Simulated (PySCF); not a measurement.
## Correlation energy of Bh⁸⁹⁺ (bohrium, charge +89)

Starting occupation: [Ar]. Calculation: PySCF 2.14, in an even-tempered Gaussian basis (16 s from 14 bohr⁻², ratio 2.6; 15 p from 19 bohr⁻², ratio 2.6; 5 d from 19 bohr⁻², ratio 2.8; 3 f from 280 bohr⁻², ratio 2.8); X2C-1e with screened-nucleus spin-orbit coupling, Gaussian nucleus. Frozen: [Ne]; 8 electrons correlated; the 56 highest virtual spinors left out.

MP2 pair energies summed by pair of shells (mhartree):

```json
{"pair": "3p3/2-3p3/2", "energy": "-212.66", "share (%)": "46.7"}
{"pair": "3p1/2-3p3/2", "energy": "-141.55", "share (%)": "31.1"}
{"pair": "3p1/2-3p1/2", "energy": "-35.62", "share (%)": "7.8"}
{"pair": "3p3/2-3s1/2", "energy": "-30.85", "share (%)": "6.8"}
{"pair": "3p1/2-3s1/2", "energy": "-19.87", "share (%)": "4.4"}
{"pair": "3s1/2-3s1/2", "energy": "-15.09", "share (%)": "3.3"}
```

Total MP2 correlation energy: -455.64 mhartree.

The virtual space was cut to 54 spinors, which keep -437.63 of the -455.64 mhartree of MP2 correlation.

```json
{"level": "CCSD", "correlation energy (mhartree)": "-464.77"}
{"level": "(T)", "correlation energy (mhartree)": "-0.52"}
{"level": "CCSD(T)", "correlation energy (mhartree)": "-465.29"}
```

Diagnostics: T1 = 6.2e-05, largest double amplitude 0.022.

Is a single reference adequate?

Yes: T1 lies below 0.03 and no double amplitude reaches 0.07.

The coupled-cluster values are those of the cut space; adding the MP2 remainder, -18.01 mhartree, estimates the full space.

At this charge the one-electron X2C treatment keeps the bare 1/r₁₂, with no two-electron picture change or Breit term. The effect here is smaller than on the frozen 1s shell.
